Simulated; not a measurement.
Isolated molecules relaxed with PBE0-D4/def2-TZVP; ΔE leaves out vibrations. CCSD(T)/CBS adds triple-zeta CCSD(T) − MP2 to the extrapolated MP2 energy (def2 sets, frozen cores). Functionals use def2-TZVPP. B3LYP here is the variant with VWN-RPA as its local correlation; programs differ in this. Each species was taken in one conformer, which may not be the lowest.

Consider the ligand exchange at a B–N bond: `CCN(C)BCl` + `OC(F)(F)F` → `FC(F)(F)OBCl` + `CCNC`.

Q: Is it downhill or uphill in electronic energy at CCSD(T)/CBS, and by how much? (Estimate.)

A: the program gave: Uphill: ΔE = +8.5 kcal/mol.

Q: What do these levels give: PBE-D4, r2SCAN-D4, B2PLYP, r2SCAN, B3LYP, SCS-MP2/def2-TZVPP, CCSD/def2-TZVPP, HF/def2-QZVPP, SCS-MP2/def2-QZVPP, HF/CBS(def2), MP2/CBS(def2), CCSD/CBS(def2)? (Best estimate.)

A: Computed: PBE-D4 9.1, r2SCAN-D4 7.7, B2PLYP 7.1, r2SCAN 7.4, B3LYP 6.0, SCS-MP2/def2-TZVPP 8.2, CCSD/def2-TZVPP 7.4, HF/def2-QZVPP 2.5, SCS-MP2/def2-QZVPP 8.3, HF/CBS(def2) 2.5, MP2/CBS(def2) 9.8, CCSD/CBS(def2) 7.7 kcal/mol.

Largest T1 diagnostic among the species: 0.012.

The D4 term adds +1.9 kcal/mol with B3LYP and +1.1 kcal/mol with PBE0; it sums over pairs of atoms, weighted by their polarisabilities, and B3LYP, whose exchange is more repulsive, gets the larger term. In def2-TZVPP, CCSD(T) changes the Hartree–Fock value by +5.5 kcal/mol (the triples alone add +0.8 kcal/mol) and MP2 changes it by +6.8 kcal/mol.

Wall-clock times of runs on species here (6 to 15 atoms): PBE-D4/def2-TZVPP single point (4 runs), 1.4 to 20 s each on 2 to 4 threads, plus one NVIDIA H100 GPU for one of the runs; PBE0-D4/def2-TZVP vibrational analysis (2 runs), 60 s to 2 min each on 2 to 4 threads. The processor was AMD EPYC 7R13 (where recorded). Some hosts and some GPUs were shared, so the times are rough. The program was a development build.
